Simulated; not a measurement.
Values are calculated unless marked as measured or tabulated.
All-electron atom: neutral radium in [Rn] 7s1.5 7p0.5 (fractional occupations, a model configuration).

Code: a radial shooting solver on a logarithmic mesh with Libxc functionals. Model: Dirac Kohn-Sham, SOGGA, spin-unpolarised, spherical densities, finite nucleus; open shells fill j = l - 1/2 first; Fermi nuclear charge, rms radius 5.7211 fm.

Energy parts (hartree):
| part | energy |
|---|---|
| total | -25031.6487 |
| kinetic | 29948.5291 |
| electron-nucleus | -63993.6860 |
| Hartree | 9447.9149 |
| exchange-correlation | -434.4067 |

Orbitals (lengths in bohr, moments of r in powers of bohr; r(max) is where P^2 peaks; r(90%) holds 90 % of the orbital's charge):
[
 {"orbital": "1s1/2", "occ.": "2", "eigenvalue (hartree)": "-3817.015", "r(90%)": "0.0269", "<r^4>": "2.480e-07", "r(max)": "0.008787"},
 {"orbital": "2s1/2", "occ.": "2", "eigenvalue (hartree)": "-700.8478", "r(90%)": "0.0954", "<r^4>": "0.00003440", "r(max)": "0.05192"},
 {"orbital": "2p1/2", "occ.": "2", "eigenvalue (hartree)": "-675.3879", "r(90%)": "0.0829", "<r^4>": "0.00001989", "r(max)": "0.03743"},
 {"orbital": "2p3/2", "occ.": "4", "eigenvalue (hartree)": "-562.4440", "r(90%)": "0.0957", "<r^4>": "0.00003510", "r(max)": "0.04586"},
 {"orbital": "3s1/2", "occ.": "2", "eigenvalue (hartree)": "-173.8196", "r(90%)": "0.232", "<r^4>": "0.001229", "r(max)": "0.1463"},
 {"orbital": "3p1/2", "occ.": "2", "eigenvalue (hartree)": "-162.1363", "r(90%)": "0.224", "<r^4>": "0.001049", "r(max)": "0.1357"},
 {"orbital": "3p3/2", "occ.": "4", "eigenvalue (hartree)": "-136.4300", "r(90%)": "0.248", "<r^4>": "0.001589", "r(max)": "0.1525"},
 {"orbital": "3d3/2", "occ.": "4", "eigenvalue (hartree)": "-117.4086", "r(90%)": "0.223", "<r^4>": "0.001019", "r(max)": "0.1177"},
 {"orbital": "3d5/2", "occ.": "6", "eigenvalue (hartree)": "-112.0753", "r(90%)": "0.229", "<r^4>": "0.001150", "r(max)": "0.1222"},
 {"orbital": "4s1/2", "occ.": "2", "eigenvalue (hartree)": "-42.62957", "r(90%)": "0.493", "<r^4>": "0.02566", "r(max)": "0.3266"},
 {"orbital": "4p1/2", "occ.": "2", "eigenvalue (hartree)": "-37.41901", "r(90%)": "0.498", "<r^4>": "0.02644", "r(max)": "0.3229"},
 {"orbital": "4p3/2", "occ.": "4", "eigenvalue (hartree)": "-30.87175", "r(90%)": "0.548", "<r^4>": "0.03888", "r(max)": "0.3562"},
 {"orbital": "4d3/2", "occ.": "4", "eigenvalue (hartree)": "-22.42739", "r(90%)": "0.561", "<r^4>": "0.04221", "r(max)": "0.3450"},
 {"orbital": "4d5/2", "occ.": "6", "eigenvalue (hartree)": "-21.21083", "r(90%)": "0.577", "<r^4>": "0.04711", "r(max)": "0.3548"},
 {"orbital": "4f5/2", "occ.": "6", "eigenvalue (hartree)": "-10.15376", "r(90%)": "0.602", "<r^4>": "0.05621", "r(max)": "0.3058"},
 {"orbital": "4f7/2", "occ.": "8", "eigenvalue (hartree)": "-9.85130", "r(90%)": "0.610", "<r^4>": "0.05940", "r(max)": "0.3102"},
 {"orbital": "5s1/2", "occ.": "2", "eigenvalue (hartree)": "-8.87399", "r(90%)": "1.04", "<r^4>": "0.5089", "r(max)": "0.6899"},
 {"orbital": "5p1/2", "occ.": "2", "eigenvalue (hartree)": "-6.93178", "r(90%)": "1.10", "<r^4>": "0.6335", "r(max)": "0.7141"},
 {"orbital": "5p3/2", "occ.": "4", "eigenvalue (hartree)": "-5.49295", "r(90%)": "1.21", "<r^4>": "0.9498", "r(max)": "0.7869"},
 {"orbital": "5d3/2", "occ.": "4", "eigenvalue (hartree)": "-2.66715", "r(90%)": "1.44", "<r^4>": "1.849", "r(max)": "0.8680"},
 {"orbital": "5d5/2", "occ.": "6", "eigenvalue (hartree)": "-2.46299", "r(90%)": "1.48", "<r^4>": "2.103", "r(max)": "0.8934"},
 {"orbital": "6s1/2", "occ.": "2", "eigenvalue (hartree)": "-1.29474", "r(90%)": "2.39", "<r^4>": "14.40", "r(max)": "1.521"},
 {"orbital": "6p1/2", "occ.": "2", "eigenvalue (hartree)": "-0.78079", "r(90%)": "2.77", "<r^4>": "25.74", "r(max)": "1.688"},
 {"orbital": "6p3/2", "occ.": "4", "eigenvalue (hartree)": "-0.57263", "r(90%)": "3.15", "<r^4>": "43.47", "r(max)": "1.896"},
 {"orbital": "7s1/2", "occ.": "1.5", "eigenvalue (hartree)": "-0.12909", "r(90%)": "6.87", "<r^4>": "961.1", "r(max)": "4.085"},
 {"orbital": "7p1/2", "occ.": "0.5", "eigenvalue (hartree)": "-0.05473", "r(90%)": "9.16", "<r^4>": "3029", "r(max)": "5.232"},
 {"orbital": "7p3/2", "occ.": "0", "eigenvalue (hartree)": "-0.04029", "r(90%)": "10.4", "<r^4>": "5002", "r(max)": "5.840"}
]

The highest occupied level is 7p1/2 at -1.489 eV. The electron density at the nucleus is 4.428e+06 e/bohr^3. Summed over all electrons, <r^2> = 118.1 bohr^2, which gives a Langevin (diamagnetic) susceptibility term of -93.5 x 10^-6 cm^3/mol.

Cost: the run behind this took 0.26 s on one thread (processor not recorded).
